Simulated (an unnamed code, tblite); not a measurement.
Cost and result up the ladder for ZnMe(SeMe) (C₂H₆SeZn) (10 atoms). Charge 0, multiplicity 1. Geometry: PBE-D4/def2-SVP.

```tsv
atom	x (Å)	y (Å)	z (Å)
Zn1	-0.4998	-0.8374	0.0196
C2	-2.4033	-0.5284	0.2664
H3	-2.8323	0.0302	-0.5904
H4	-2.5958	0.0553	1.1898
H5	-2.9482	-1.4911	0.3529
Se6	1.7631	-1.1914	-0.2708
C7	2.2841	0.7268	-0.2428
H8	1.8111	1.2874	-1.0699
H9	3.3813	0.7502	-0.3815
H10	2.0398	1.1984	0.7267
```

The unnamed code on 4 threads of Intel Xeon Platinum 8259CL on a shared host; xTB runs through tblite. Times are rough, summed over both states, and most runs start from the orbitals of an earlier one. PBE0-D4/def2-TZVP serves as the yardstick here, not as an exact answer. The other state is a doublet.

The xTB rows come from tblite. HOMO above LUMO, or a gap near zero within one spin, warns that the state may not be the lowest or that an electron is smeared out.

Raw xTB energies of ions are shifted by several eV.

| level | functions | vertical IE (eV) | difference from PBE0-D4/def2-TZVP (eV) | remarks |
| --- | --- | --- | --- | --- |
| PBE-D4/def2-TZVP | 194 | 8.31 | -0.04 | gap within one spin near zero (+1 doublet) |
| GFN2-xTB | 27 | 12.75 | 4.41 | – |
| GFN1-xTB | 33 | 13.03 | 4.68 | – |
| PBE0-D4/def2-TZVP | 194 | 8.35 | 0.00 | – |
| r2SCAN-D4/def2-TZVP (with forces) | 194 | 8.34 | -0.01 | – |

Estimate how long each takes.

PBE0-D4/def2-TZVP 12 s; PBE-D4/def2-TZVP 12 s; r2SCAN-D4/def2-TZVP (with forces) 15 s. On shared hardware such times vary by a factor of up to 3.
